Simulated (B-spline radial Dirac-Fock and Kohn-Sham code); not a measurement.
These are calculated numbers from an atomic code on a B-spline grid; the model is configuration-average Dirac-Fock orbitals.

**Question.** This computed X-ray form factor belongs to an atom or ion in its tabulated ground configuration. Which?

```
sin θ/λ (Å⁻¹)      f₀
         0.05  70.583
         0.25  62.184
          0.4  53.023
          1.1  25.940
          1.8  16.087
            2  14.769
          3.5   7.868
            5   5.010
            6   4.246
```

**Answer.** Au⁸⁺, with 71 electrons in [Xe] 4f14 5d3. f₀ tends to the number of electrons as s goes to zero, which the first rows give only roughly, and the rate of fall reflects the nuclear charge, 79.

**Question.** This computed X-ray form factor belongs to an atom or ion in its tabulated ground configuration. Which?

```tsv
sin θ/λ (Å⁻¹)	f₀
0.2	17.945
0.45	17.724
0.5	17.660
0.6	17.514
0.8	17.151
1	16.702
2	13.628
2.5	11.942
5	6.598
```

**Answer.** Cm⁷⁸⁺, with 18 electrons in [Ne] 3s2 3p6. f₀ tends to the number of electrons as s goes to zero, which the first rows give only roughly, and the rate of fall reflects the nuclear charge, 96.

**Question.** This computed X-ray form factor belongs to an atom or ion in its tabulated ground configuration. Which?

| sin θ/λ (Å⁻¹) | f₀ |
| --- | --- |
| 0.05 | 51.896 |
| 0.2 | 50.374 |
| 0.3 | 48.451 |
| 0.45 | 44.535 |
| 0.9 | 30.506 |
| 1.1 | 25.373 |
| 1.4 | 19.996 |
| 2.5 | 12.075 |
| 3.5 | 7.710 |

**Answer.** Pt²⁶⁺, with 52 electrons in [Kr] 4d10 4f6. f₀ tends to the number of electrons as s goes to zero, which the first rows give only roughly, and the rate of fall reflects the nuclear charge, 78.
